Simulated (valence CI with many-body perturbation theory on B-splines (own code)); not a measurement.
## Ds59+: magnetic and hyperfine properties of the levels

Calculated by relativistic CI+MBPT: five valence electrons over a frozen Dirac-Fock core [Kr] 4d10, a basis of 7 s, 7 p, 7 d, 7 f, 4 g, 2 h functions for each j, with the one-electron correlation potential Σ1 (screened to all orders), the two-electron term Σ2, the three-electron term Σ3, Breit, model QED; selected single and double excitations, second order for the rest, scaled by the run's own slope (own B-spline code, finite nucleus).

No measured spectrum was set against this ion. As an estimate, large intervals hold to a few tenths of a per cent, small ones and those within an open d or f shell to about a per cent. Among the levels kept, up to 960 cm⁻¹ of a level comes from second order outside the variational space, and about a tenth of that is noise between levels of different J, which matters for small intervals. Only levels of the ground parity were solved; by the run's estimate the other parity begins above the list, which can be wrong where configurations are misplaced. The start configuration was taken from a lighter ion of the sequence.

A/g_I is the dipole constant over the nuclear g factor μ/I (μ in nuclear magnetons, uniformly magnetised nucleus), B/Q the quadrupole constant per barn. Both hold the static response of the core; the bare values leave it out. Large factors of s and p1/2 electrons are usually good to 5 to 10 %; those of open d and f shells near neutrality can be off by tens of per cent, and small factors of p3/2, d and f electrons come from cancelling terms and can be off by a factor of two or in sign, in half-filled shells by more. B is blank for J = 1/2, where it vanishes, and for nearly pure S terms. Energies count from the lowest level.

Levels are named by their leading jj configuration (3d3/2^4 stands for four electrons in 3d with j = 3/2), which in mixed levels can hold well under half, so a name can repeat and another be missing. Letters in brackets count levels of one name in rising energy.

```
                       Level  E (cm⁻¹)      g  A/g_I (MHz)  A/g_I bare  B/Q (MHz/b)  B/Q bare
             (4f5/2^5) J=5/2         0  0.781        27500       26800       -29400    -26500
   (4f5/2^4 4f7/2) J=7/2 [a]    273500  0.987        18600       19000       -24300    -22100
   (4f5/2^4 4f7/2) J=5/2 [a]    287300  0.909        22500       22600       -17600    -15600
   (4f5/2^4 4f7/2) J=3/2 [a]    295920  0.828        27100       26900        -8990     -7790
       (4f5/2^4 4f7/2) J=1/2    316800  0.011        61800       57000                       
      (4f5/2^4 4f7/2) J=15/2    320710  0.984        19800       20400         7350      5750
   (4f5/2^4 4f7/2) J=9/2 [a]    333840  0.998        18800       19500        -8750     -8110
  (4f5/2^4 4f7/2) J=11/2 [a]    346780  0.990        19500       20100          288     -65.2
      (4f5/2^4 4f7/2) J=13/2    353320  0.981        19900       20500         -783     -1200
   (4f5/2^4 4f7/2) J=7/2 [b]    374730  1.035        17400       18300         2390      2060
   (4f5/2^4 4f7/2) J=9/2 [b]    400520  1.040        17600       18600        20100     17900
   (4f5/2^4 4f7/2) J=5/2 [b]    418280  1.195        11100       13000         6060      5200
  (4f5/2^4 4f7/2) J=11/2 [b]    432810  1.063        17100       18300        39800     35200
   (4f5/2^4 4f7/2) J=3/2 [b]    440380  1.439         -200        2920        17300     15300
   (4f5/2^4 4f7/2) J=7/2 [c]    549410  1.205        11000       13100        44600     39500
 (4f5/2^3 4f7/2^2) J=9/2 [a]    578970  1.050        15500       16200       -19700    -17800
 (4f5/2^3 4f7/2^2) J=5/2 [a]    592500  0.920        22400       22600       -19200    -17100
(4f5/2^3 4f7/2^2) J=15/2 [a]    600580  1.045        17200       18200        -3500     -3740
 (4f5/2^3 4f7/2^2) J=7/2 [a]    601970  1.078        14200       14900         -913      -808
 (4f5/2^3 4f7/2^2) J=3/2 [a]    606410  0.781        27800       27000          559       349
(4f5/2^3 4f7/2^2) J=11/2 [a]    607870  1.046        16500       17300       -12800    -11600
 (4f5/2^3 4f7/2^2) J=1/2 [a]    609050  0.164        59500       56500                       
(4f5/2^3 4f7/2^2) J=13/2 [a]    615500  1.042        17100       18000        -8780     -8160
(4f5/2^3 4f7/2^2) J=17/2 [a]    617690  1.015        18100       18800        17800     15500
 (4f5/2^3 4f7/2^2) J=5/2 [b]    630660  1.172        10200       11500         1130      1120
 (4f5/2^3 4f7/2^2) J=7/2 [b]    641150  0.971        20700       21300        -1910     -1740
 (4f5/2^3 4f7/2^2) J=9/2 [b]    644270  1.077        15300       16300        15900     14000
(4f5/2^3 4f7/2^2) J=15/2 [b]    651210  1.002        18600       19200         3660      3210
    (4f5/2^3 4f7/2^2) J=21/2    651890  1.022        18200       19000        37400     32800
    (4f5/2^3 4f7/2^2) J=19/2    652950  1.021        18100       18900        28300     24700
 (4f5/2^3 4f7/2^2) J=3/2 [b]    654440  1.604       -10400       -7090        11500     10100
 (4f5/2^3 4f7/2^2) J=9/2 [c]    657330  1.034        17400       18300         -128      -184
(4f5/2^3 4f7/2^2) J=17/2 [b]    660010  0.993        19400       20000         -276      -226
(4f5/2^3 4f7/2^2) J=11/2 [b]    661900  0.997        19300       20000         -762      -778
(4f5/2^3 4f7/2^2) J=13/2 [b]    662260  0.998        19500       20300         1230      1020
(4f5/2^3 4f7/2^2) J=13/2 [c]    670200  1.008        18300       19000          161       170
 (4f5/2^3 4f7/2^2) J=9/2 [d]    680190  1.036        17800       18700         2500      2090
(4f5/2^3 4f7/2^2) J=11/2 [c]    680900  1.128        13300       14600        31300     27600
 (4f5/2^3 4f7/2^2) J=5/2 [c]    687700  0.851        25700       25600        14100     12400
(4f5/2^3 4f7/2^2) J=15/2 [c]    696810  1.058        16500       17500        10500      8780
```

The calculation behind this took 5.5 min on one thread of Intel Xeon at 2.3 GHz. The host was shared with other jobs, which can slow a run.
